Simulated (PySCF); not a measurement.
# Po: ionisation energy

Po [Xe] 4f14 5d10 6s2 6p4 (3P) → Po⁺ [Xe] 4f14 5d10 6s2 6p3 (4S), as a difference of total energies. All numbers are calculated (PySCF 2.14, a scalar-relativistic core potential, in aug-cc-pVDZ-PP with ECP60MDF (5s4p3d, 32 functions)). Correlated levels: valence: 5s2 5p6 5d10 frozen. The calculations carry no spin-orbit coupling.

| method | ionisation energy (eV) |
| --- | --- |
| UHF | 7.237 |
| PBE | 8.275 |
| M06-L | 8.352 |
| MP2 (valence) | 7.670 |
| SCS-MP2 (valence) | 7.683 |
| CCSD (valence) | 7.726 |
| CCSD(T) (valence) | 7.740 |

Q: How much does correlation contribute at CCSD(T) (valence)?

A: 7.740 − (7.237) = 0.503 eV, measured against UHF.

Spin-orbit coupling is strong in these open shells (close to jj coupling). The scalar numbers leave it out and a first-order estimate fails, so it can dominate the gap to the real levels.

Errors of the correlated levels include the incompleteness of this basis and the frozen core.

For comparison: 8.418 eV (measured; NIST Atomic Spectra Database, ionization energies).
